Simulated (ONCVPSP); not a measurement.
# fermium: excitation energies, all-electron against ONCV

```
Element                 : fermium (Fm)
Generator               : ONCVPSP 4.0.1
Type                    : optimised norm-conserving Vanderbilt (ONCV)
Functional              : PBEsol
Relativity              : scalar-relativistic
Frozen core             : [Xe] 4f14 5d10 5f11
Valence charge          : 11
Reference configuration : 6s2 6p6 6d1 7s1.75 7p0.25
Partial waves           : 6s+7s: rc 2.25 bohr, ncon 4, nbas 8, qcut 6.3 1/bohr, 2 projectors; 6p+7p: rc 2.55 bohr, ncon 4, nbas 8, qcut 5 1/bohr, 2 projectors; 6d: rc 3.05 bohr, ncon 3, nbas 8, qcut 5 1/bohr, 2 projectors, debl 3 Ha
Local potential         : polynomial inside 1.60 bohr (lpopt 5, dvloc0 0 Ha)
Core correction         : Teter function fitted to the true core (icmod 2), fcfact 0.15
```

Energies are relative to the spin-unpolarised reference configuration 6s2 6p6 6d1 7s1.75 7p0.25; without spin polarisation the order of configurations can differ from experiment.

| valence configuration | charge | ΔE all-electron (eV) | error AE − PS (meV) |
| --- | --- | --- | --- |
| 6s2 6p6 6d1 7s1 7p0 | +1 | 6.669 | -4.3 |
| 6s2 6p5 6d1 7s2 7p0 | +1 | 32.148 | -354 |

Task: What are ΔE and the potential's error for 6s2 6p6 6d1 7s0 7p0?

Result: ΔE = 20.229 eV all-electron; the error (AE − PS) is -35 meV.

Task: What are ΔE and the potential's error for 6s2 6p6 6d1 7s2 7p0?

Result: ΔE = -0.968 eV all-electron; the error (AE − PS) is +0.4 meV.

Levels in the configuration 6s2 6p5 6d1 7s2 7p0:

| level | all-electron (eV) | pseudo (eV) |
| --- | --- | --- |
| 6s | -75.217 | -76.191 |
| 6p | -38.463 | -39.095 |
| 6d | -9.622 | -9.789 |
| 7s | -11.836 | -11.926 |

Note: no bound ghost flagged; GHOST(+) flagged for s at 88.3 eV.

The ONCVPSP run behind this took 9.3 s of wall time on one thread (processor not recorded).
